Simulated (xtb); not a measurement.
xtb input (GFN2-xTB):

```bash
xtb mol.xyz --gfn 2 --sp --chrg 1 --uhf 0
```
mol.xyz:
```
6

Si    -1.53619033     0.29221664    -0.40696884
As     0.71875004    -0.13014525     0.20687279
H     -1.78935326     1.75630085    -0.29774002
H     -2.42810929    -0.40119054     0.56423249
H      1.29611773     0.41542681    -1.09383569
H      0.70925816    -1.56677673    -0.30189512
```

End of the output:

```
         :::::::::::::::::::::::::::::::::::::::::::::::::::::
         ::                     SUMMARY                     ::
         :::::::::::::::::::::::::::::::::::::::::::::::::::::
         :: total energy              -5.665912127488 Eh    ::
         :: gradient norm              0.050090241188 Eh/a0 ::
         :: HOMO-LUMO gap              2.102317222983 eV    ::
         ::.................................................::
         :: SCC energy                -5.692905985860 Eh    ::
         :: -> isotropic ES            0.109418915657 Eh    ::
         :: -> anisotropic ES         -0.008347025889 Eh    ::
         :: -> anisotropic XC         -0.003597221208 Eh    ::
         :: -> dispersion             -0.002424464308 Eh    ::
         :: repulsion energy           0.026993858372 Eh    ::
         :: add. restraining           0.000000000000 Eh    ::
         :: total charge               1.000000000000 e     ::
         :::::::::::::::::::::::::::::::::::::::::::::::::::::

           -------------------------------------------------
          |                Property Printout                |
           -------------------------------------------------

    * Orbital Energies and Occupations

         #    Occupation            Energy/Eh            Energy/eV
      -------------------------------------------------------------
         1        2.0000           -0.9451487             -25.7188
         2        2.0000           -0.8094798             -22.0271
         3        2.0000           -0.6535922             -17.7851
         4        2.0000           -0.6360717             -17.3084
         5        2.0000           -0.6199243             -16.8690
         6        2.0000           -0.6041481             -16.4397 (HOMO)
         7                         -0.5268894             -14.3374 (LUMO)
         8                         -0.4304456             -11.7130
         9                         -0.4187216             -11.3940
        10                         -0.3749513             -10.2029
        11                         -0.3692118             -10.0468
        12                         -0.3277551              -8.9187
        13                         -0.2977249              -8.1015
Note: The following floating-point exceptions are signalling: IEEE_UNDERFLOW_FLAG IEEE_DENORMAL
normal termination of xtb
        14                         -0.2867511              -7.8029
        15                         -0.1754086              -4.7731
        16                         -0.0981054              -2.6696
        17                         -0.0894423              -2.4339
       ...                                ...                  ...
        22                          0.8665905              23.5811
      -------------------------------------------------------------
                  HL-Gap            0.0772587 Eh            2.1023 eV
             Fermi-level           -0.5655188 Eh          -15.3885 eV

     #   Z          covCN         q      C6AA      α(0)
     1  14 Si       2.738     0.563   172.015    28.803
     2  33 As       2.856     0.166   209.545    26.530
     3   1 H        0.910     0.062     2.181     2.310
     4   1 H        0.910     0.062     2.181     2.310
     5   1 H        0.969     0.074     2.039     2.231
     6   1 H        0.969     0.074     2.039     2.231

 Mol. C6AA /au·bohr⁶  :       1103.002444
 Mol. C8AA /au·bohr⁸  :      66073.655318
 Mol. α(0) /au        :         64.416563

Wiberg/Mayer (AO) data.
largest (>0.10) Wiberg bond orders for each atom

 ---------------------------------------------------------------------------
     #   Z sym  total        # sym  WBO       # sym  WBO       # sym  WBO
 ---------------------------------------------------------------------------
     1  14 Si   2.977 --     2 As   1.111     3 H    0.871     4 H    0.871
     2  33 As   3.121 --     1 Si   1.111     5 H    0.925     6 H    0.925
     3   1 H    0.996 --     1 Si   0.871
     4   1 H    0.996 --     1 Si   0.871
     5   1 H    0.995 --     2 As   0.925
     6   1 H    0.995 --     2 As   0.925
 ---------------------------------------------------------------------------

Topologies differ in total number of bonds
Writing topology from bond orders to xtbtopo.mol

molecular dipole:
                 x           y           z       tot (Debye)
 q only:       -1.621       0.268      -0.532
   full:       -1.616       0.143      -0.839       4.643
molecular quadrupole (traceless):
                xx          xy          yy          xz          yz          zz
 q only:        6.443      -2.381      -2.620       1.095      -0.623      -3.823
  q+dip:        6.809      -2.205      -2.717       1.741      -0.956      -4.091
   full:        6.200      -1.789      -3.296       2.791      -0.545      -2.904

           -------------------------------------------------
          | TOTAL ENERGY               -5.665912127488 Eh   |
          | GRADIENT NORM               0.050090241188 Eh/α |
          | HOMO-LUMO GAP               2.102317222983 eV   |
           -------------------------------------------------

------------------------------------------------------------------------
------------------------------------------------------------------------
 total:
 SCF:
```

This state (charge 1, singlet) is run at the relaxed geometry of the species with charge 0 and multiplicity 2.
